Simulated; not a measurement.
Mulliken charges of CH5O2Si, SMILES `C[SiH]([O])O` radical from PBE/def2-TZVPP (PBE0-D4/def2-TZVP geometry).

| atom | x (Å) | y (Å) | z (Å) | charge (e) |
| --- | --- | --- | --- | --- |
| C1 | 0.244 | 1.230 | -0.090 | -0.378 |
| Si2 | -0.272 | -0.516 | 0.245 | 0.571 |
| O3 | 0.028 | -0.967 | 1.805 | -0.325 |
| O4 | 0.447 | -1.433 | -0.906 | -0.354 |
| H5 | -0.251 | 1.915 | 0.599 | 0.119 |
| H6 | -0.015 | 1.505 | -1.115 | 0.119 |
| H7 | 1.325 | 1.334 | 0.027 | 0.119 |
| H8 | -1.754 | -0.729 | 0.277 | -0.065 |
| H9 | 0.336 | -2.384 | -0.860 | 0.193 |

**Question.** By hand: the dipole of these point charges (1 e Å = 4.8032 D).

**Answer.** Σ q r = (-0.110, 0.215, -0.334) e Å, of length 0.412 e Å = 1.98 D.

**Question.** How does the dipole of the full density compare? (Estimate.)

**Answer.** Computed: (-0.100, 0.089, -0.351) e Å, 1.80 D; the point charges give 1.10 times that, at 18° from its direction.

Point charges leave out the atoms' own dipoles, such as those of lone pairs, and Mulliken's split depends on the basis, so the close match here is no proof of good charges.

Wall-clock times of runs on this molecule (9 atoms): PBE0-D4/def2-TZVPP single point, 7.5 s; PBE0-D4/def2-TZVP relaxation, 45 s; PBE0-D4/def2-TZVP vibrational analysis, 76 s. They ran on 4 threads of AMD EPYC 7B13. The hosts were shared with other jobs. The program was a development build.
